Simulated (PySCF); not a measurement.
Geometry (Å), atoms numbered from 1 in this order:
```xyz
10

C    -1.0528   -1.1197   -0.0193
C    -0.8212    0.1957   -0.0822
Si    0.8743    0.9739    0.0334
Se    2.5344   -0.5983    0.0196
H    -2.0648   -1.5334   -0.0885
H    -0.2332   -1.8371    0.1068
H    -1.6777    0.8725   -0.2106
H     1.0644    1.9457   -1.0855
H     1.0635    1.6961    1.3272
H     2.2499   -0.9932   -1.3697
```

Geometry: PBE0-D3(BJ)/def2-SVP; GIAO absolute shieldings from PySCF 2.14.0 with density-fitted response routines, gas phase, non-relativistic, averaged over equivalent atoms.

At mPW1PW91/pcSseg-2 (262 basis functions, 31 s wall time on 1 thread of an Arm Neoverse V2, shared host):
```tsv
atoms	σ (ppm)
C1	31.9
C2	40.0
Si3	374.2
Se4	2238.8
H6	24.59
H5	24.62
H7	24.73
H8/H9	26.25
H10	31.07
```

Predict the values at BHandHLYP/pcSseg-2 on the same geometry.

Answers


```tsv
atoms	σ at BHandHLYP/pcSseg-2	change
C1	32.7	+0.8
C2	40.3	+0.3
Si3	379.6	+5.4
Se4	2238.0	-0.8
H6	24.82	+0.23
H5	24.87	+0.25
H7	25.02	+0.29
H8/H9	26.62	+0.37
H10	31.23	+0.16
```

The largest change is at Si3 (silicon bonded to C, Se, 2 H). Cost: 262 basis functions, 30 s wall time on 1 thread of an Arm Neoverse V2, shared host.

Relativistic effects, spin–orbit coupling among them, are left out; they matter for Se and for the light atoms bonded to it.
